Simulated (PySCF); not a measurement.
Compound: C6H4INO2.
Numbering: `[O:1]=[N+:2]([O-:3])[c:4]1[cH:5][cH:6][cH:7][cH:8][c:9]1[I:10]` (hydrogens: H11 on C5; H12 on C6; H13 on C7; H14 on C8)
Bond orders are those of one Lewis drawing.

Computed by this run: PBE0-D3(BJ)/def2-SVP geometry optimisation, gas phase, def2 core potentials past Kr (PySCF 2.14.0); density fitting, grid level 1; the optimiser is geomeTRIC in internal coordinates, started from a GFN2-xTB structure with every atom displaced at random (about 0.01 Å).

Step 0: E = -19947.4981 eV
```
atom  x, y, z in Å  |  force x, y, z in eV/Å
O1      3.1140    0.8635    0.6770   -0.244  -0.122  -0.021
N2      2.3190    0.1013    0.1617    1.806   0.007   0.163
O3      2.6273   -0.9191   -0.4085    0.176  -0.467  -0.303
C4      0.9442    0.3890    0.2415   -2.963  -0.204   0.256
C5      0.0536   -0.7193    0.1863    0.763   1.208   0.181
C6     -1.3124   -0.5370    0.2917    0.532  -0.207  -0.013
C7     -1.8174    0.7365    0.4245   -1.259   0.702  -0.028
C8     -0.9692    1.8398    0.4471   -1.163   0.070   0.261
C9      0.3917    1.6786    0.3932    1.642  -0.165  -0.304
I10     1.5751    3.4086    0.3904   -0.109   0.290   0.016
H11     0.4867   -1.6956    0.0971    0.277  -0.637  -0.136
H12    -1.9575   -1.3967    0.2739   -0.417  -0.465  -0.018
H13    -2.9216    0.8975    0.4904    0.826  -0.095  -0.016
H14    -1.4112    2.8319    0.5436    0.131   0.085  -0.037
```

Step 1: E = -19947.6364 eV
```
atom  x, y, z in Å  |  force x, y, z in eV/Å
O1      3.1021    0.8116    0.7704    0.191  -0.030   0.005
N2      2.3575    0.0806    0.1679   -0.689   0.129   0.004
O3      2.6706   -0.9011   -0.4644    0.116   0.008   0.007
C4      0.9002    0.3895    0.2327    0.656  -0.150   0.038
C5      0.0565   -0.7164    0.1952   -0.077  -0.154  -0.079
C6     -1.3159   -0.5436    0.2986   -0.084   0.001   0.000
C7     -1.8344    0.7455    0.4262    0.022  -0.098   0.081
C8     -0.9862    1.8464    0.4446    0.198   0.015  -0.013
C9      0.4052    1.6876    0.3579   -0.275   0.127   0.007
I10     1.5503    3.4475    0.3609   -0.006  -0.064  -0.019
H11     0.5045   -1.7067    0.0793   -0.014   0.097   0.004
H12    -1.9813   -1.4109    0.2762    0.048   0.044   0.023
H13    -2.9095    0.8971    0.5340   -0.048   0.020  -0.068
H14    -1.3972    2.8517    0.5303   -0.038   0.057   0.010
```

Task: Estimate the geometry and energy of step 2. (The exact step hangs on the optimiser's Hessian estimate; all steps are aligned on step 1, rigid shifts and turns removed.)

Result: E = -19947.6331 eV, largest force 0.538 eV/Å
```
atom  x, y, z in Å  |  force x, y, z in eV/Å
O1      3.1243    0.7987    0.7637   -0.243   0.386   0.242
N2      2.3535    0.0869    0.1691    0.247  -0.083  -0.015
O3      2.6932   -0.8821   -0.4695   -0.417  -0.260  -0.218
C4      0.9036    0.3840    0.2440    0.330  -0.054   0.009
C5      0.0528   -0.7193    0.1969    0.031  -0.018  -0.007
C6     -1.3195   -0.5422    0.3042   -0.016   0.016  -0.016
C7     -1.8381    0.7465    0.4311   -0.018  -0.022   0.022
C8     -0.9898    1.8490    0.4515    0.079  -0.080  -0.014
C9      0.3981    1.6814    0.3677   -0.069   0.109   0.001
I10     1.5469    3.4330    0.3511    0.053   0.033   0.001
H11     0.4990   -1.7068    0.0750    0.010  -0.007  -0.002
H12    -1.9840   -1.4078    0.2811    0.005  -0.004   0.005
H13    -2.9165    0.9006    0.5138    0.004  -0.003  -0.014
H14    -1.4011    2.8570    0.5302    0.005  -0.014   0.005
```

The energy changes by +0.0033 eV. The first-order estimate −F·Δx gives -0.0194 eV and the mean of the old and new forces, exact on a quadratic surface, +0.0035 eV. The step makes an angle of 72° with the force vector and moves no atom by more than 0.030 Å. The energy falls at the start of this step and ends higher, so the step passed the lowest point of its straight line.

The cost below is that of the whole optimisation. The run took 1.9 min of wall time on one thread of an Intel Xeon 6975P-C (shared host), and the process peaked at 0.74 GiB of memory.
